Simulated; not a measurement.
Computed with an electronic-structure code on PBE0-D4/def2-TZVP structures; ΔE is electronic, products minus reactants. CCSD(T)/CBS adds triple-zeta CCSD(T) − MP2 to the extrapolated MP2 energy (def2 sets, frozen cores). This one scheme is used for every species. DFT in def2-TZVPP. HSE06 is defined as in plane-wave codes. def2 core potentials past Kr. For In outer-core shells are correlated without core-valence functions, which leaves a few kJ/mol of doubt a bond. Each species was taken in one conformer, which may not be the lowest.

Consider the ligand exchange at the In–N bond: `[CH3][In]([NH2])[OH]` + HCl → `[CH3][In]([OH])[Cl]` + NH₃.

```
             level  ΔE (kJ/mol)  difference from CCSD(T)/CBS
         revPBE-D4       -113.4                         -2.8
           BLYP-D4       -112.8                         -2.2
         r2SCAN-D4       -119.0                         -8.4
           PBE0-D4       -118.2                         -7.6
        r2SCAN0-D4       -121.6                        -11.0
          HSE06-D4       -118.6                         -8.0
          BHLYP-D4       -123.2                        -12.6
            r2SCAN       -119.2                         -8.6
           r2SCANh       -120.2                         -9.6
           r2SCAN0       -121.7                        -11.1
RPA@PBE/def2-TZVPP       -104.7                          5.9
     CCSD/def2-SVP       -119.3                         -8.7
  CCSD(T)/def2-SVP       -117.7                         -7.1
SCS-MP2/def2-TZVPP       -110.7                         -0.1
CCSD(T)/def2-TZVPP       -109.5                          1.1
    MP2/def2-QZVPP       -110.8                         -0.2
       CCSD(T)/CBS       -110.6                            0
```

Largest T1 diagnostic among the species: 0.015.

From BLYP to BHLYP (50 % exact exchange), in def2-TZVPP and without D4, ΔE moves by −8.7 kJ/mol. In def2-TZVPP, CCSD(T) changes the Hartree–Fock value by +23.3 kJ/mol (the triples alone add +1.6 kJ/mol) and MP2 changes it by +22.5 kJ/mol. At CCSD(T), def2-SVP lies −7.1 kJ/mol from the extrapolated value and def2-TZVPP +1.1 kJ/mol.

CCSD(T)/CBS has its own doubt, a few kJ/mol and more with outer-core shells, so smaller differences from it don't rank the levels.

Wall times of runs on species here (2 to 10 atoms): BLYP-D4/def2-TZVPP single point (4 runs), 0.2 to 1.4 s each on 2 to 4 threads; PBE0-D4/def2-TZVPP single point (4 runs), 0.2 to 1.8 s each on 2 to 4 threads; PBE-D4/def2-TZVPP single point (4 runs), 0.25 to 1.6 s each on 2 to 4 threads; r2SCAN-D4/def2-TZVPP single point (4 runs), 0.6 to 3 s each on 2 to 4 threads; MP2/def2-QZVPP single point (2 runs), 4.8 to 11 s each on 4 threads; PBE0-D4/def2-TZVP vibrational analysis (4 runs), 1.5 to 89 s each on 2 to 4 threads. They ran on various AMD EPYC and Arm Neoverse processors (where recorded). Some hosts were shared with other jobs. The program was a development build.
